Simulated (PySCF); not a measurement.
CH4Mg, SMILES [MgH][CH3]. Heavy atoms are numbered as in [MgH:1][CH3:3]. Hydrogens are named by the atom that carries them.

Geometry: PBE-D3(BJ)/def2-TZVP.

Level of theory: PBE0/def2-TZVPD run with PySCF.

Mulliken values depend strongly on the basis, most of all with diffuse functions as here. ESP charges are fitted to the potential on shells at 1.4 to 2.0 van der Waals radii. Atomic charges (e), one atom of each kind:

```csv
atom,Mulliken,meta-Löwdin,IAO,ESP fit
Mg1 (MgH),0.44,1.14,1.25,?
H on Mg1,-0.17,-0.51,-0.57,?
C3 (CH3),-0.88,-0.94,-1.09,?
H on C3,0.20,0.10,0.13,?
```

Problem. What belongs in the gaps? (The exact figures need the calculation; the answer reports its results.)

Solution. 
- Mg1 (MgH), ESP fit: 0.82
- H on Mg1, ESP fit: -0.43
- C3 (CH3), ESP fit: -0.74
- H on C3, ESP fit: 0.12
